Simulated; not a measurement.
Reactions of Cl$_{2}$H$_{4}$O$_{2}$Si$_{2}$ (`O[SiH](O)[SiH](Cl)Cl`).

Gas-phase electronic energies from the program, PBE0-D4/def2-TZVP geometries. CBS: MP2 limit from def2 TZ/QZ plus the TZ coupled-cluster correction, frozen cores. This one scheme is used for every species. Double bonds are as drawn, so ΔE can hold a change between cis and trans. Functionals use def2-TZVPP. For Ge outer-core shells are correlated without core-valence functions, which leaves a few kJ/mol of doubt a bond. Scalar relativity is left out up to krypton. Each species was taken in one conformer, which may not be the lowest.

```
                                                                                           reaction  CCSD(T)/CBS(def2) (eV)
                                       `O[SiH](O)[SiH](Cl)Cl` + H₂O → `O[SiH](O)O` + dichlorosilane                       ?
                                       `O[SiH](O)[SiH](Cl)Cl` + H₂S → `O[SiH](O)S` + dichlorosilane                   -0.77
    `O[SiH](O)[SiH](Cl)Cl` + `F[SiH2]/C=C\[SiH2]F` → `O[SiH](O)/C=C\[SiH2]F` + `F[SiH2][SiH](Cl)Cl`                   -0.08
            `O[SiH](O)[SiH](Cl)Cl` + `F/C=[CH]/[GeH3]` → `O[SiH](O)/C=[CH]\[GeH3]` + `F[SiH](Cl)Cl`                       ?
                                `O[SiH](O)[SiH](Cl)Cl` + `CCC=O` → `CC[SiH](Cl)Cl` + `O=C[SiH](O)O`                   -0.14
          `O[SiH](O)[SiH](Cl)Cl` + `F[SiH2][O][GeH3]` → `O[SiH](O)[O][GeH3]` + `F[SiH2][SiH](Cl)Cl`                   -0.04
      `O[SiH](O)[SiH](Cl)Cl` + `N[Si](N)([SiH3])Cl` → `O[SiH](Cl)[SiH](Cl)Cl` + `N[Si](N)(O)[SiH3]`                    0.06
        `O[SiH](O)[SiH](Cl)Cl` + `CO[SiH2][SiH](O)F` → `O[SiH2][SiH](Cl)Cl` + `CO[SiH2][Si](O)(O)F`                   -0.15
`O[SiH](O)[SiH](Cl)Cl` + `O[SiH](O)N[Si](F)(F)F` → `O[SiH](O)N[SiH](Cl)Cl` + `O[SiH](O)[Si](F)(F)F`                       ?
                                      `O[SiH](O)[SiH](Cl)Cl` + CH₃OH → `CO[SiH](Cl)Cl` + `O[SiH2]O`                   -1.31
```

Question: Fill in the missing values. (Best estimate.)

Answer: the program gave: `O[SiH](O)[SiH](Cl)Cl` + H₂O → `O[SiH](O)O` + dichlorosilane: -1.32 eV; `O[SiH](O)[SiH](Cl)Cl` + `F/C=[CH]/[GeH3]` → `O[SiH](O)/C=[CH]\[GeH3]` + `F[SiH](Cl)Cl`: -2.33 eV; `O[SiH](O)[SiH](Cl)Cl` + `O[SiH](O)N[Si](F)(F)F` → `O[SiH](O)N[SiH](Cl)Cl` + `O[SiH](O)[Si](F)(F)F`: +0.27 eV.

Largest T1 diagnostic: 0.014, for `O=C[SiH](O)O`.

Wall-clock times of runs on species here (3 to 14 atoms): PBE0-D4/def2-TZVPP single point (29 runs), 0.2 to 13 s each on 2 to 4 threads, plus one NVIDIA H100 GPU for 11 of the runs; CCSD(T)/def2-TZVPP single point (29 runs), 0.3 s to 4.6 min each on 2 to 4 threads, plus one NVIDIA H100 GPU for 13 of the runs; PBE0-D4/def2-TZVP relaxation (29 runs), 0.6 s to 1.9 min each on 2 to 4 threads, plus one NVIDIA H100 GPU for 12 of the runs; PBE0-D4/def2-TZVP vibrational analysis (16 runs), 0.8 s to 4.2 min each on 2 to 4 threads, plus one NVIDIA H100 GPU for one of the runs. They ran on various AMD EPYC, Arm Neoverse and Intel Xeon processors (where recorded). Some hosts and some GPUs were shared, and the program was a development build.
